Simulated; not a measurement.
Dispersion coefficients C6 (hartree bohr^6) between ground-configuration atoms and ions, from the Casimir-Polder integral (3/pi) of alpha_A(iw) alpha_B(iw). Method: scalar-relativistic Kohn-Sham, LDA (Slater exchange, Perdew-Wang correlation), spin-polarised, spherical densities, finite nucleus; open shells are filled with parallel spins first (spin-orbit coupling, left out, can overturn this in heavy ions); Fermi nuclear charge, rms radius of each element as measured or else 0.836 A^(1/3) + 0.57 fm; computed with a radial shooting solver on a logarithmic mesh with Libxc functionals. Response by self-consistent Sternheimer equations with the Hartree and adiabatic LDA kernel, the relativistic mass of each level held fixed and spin-orbit coupling left out. For heavy and open-shell atoms this level of theory can miss by tens of per cent.

C6       Xe     No    Fe+   Pr3+    Ti
Xe    306.5
No    583.7   1337
Fe+   183.8  385.1  115.8
Pr3+  108.8  185.4  61.78  44.13
Ti    503.1   1194  338.2  153.2  1075

Static polarisabilities (bohr^3): Xe ([Xe]) 28.73, No ([Rn] 5f14 7s2) 101.3, Fe+ ([Ar] 3d6 4s1) 23.45, Pr3+ ([Xe] 4f2) 7.319, Ti ([Ar] 3d2 4s2) 95.56. The combination rule 2 Ca Cb / ((alpha_b/alpha_a) Ca + (alpha_a/alpha_b) Cb) gives 338.5 for Fe+-Ti, against 338.2 from the integral.

Time and hardware: 5 timed runs behind this took 0.71 to 2.6 s of wall time each (median 1.4 s), on one thread (processor not recorded).
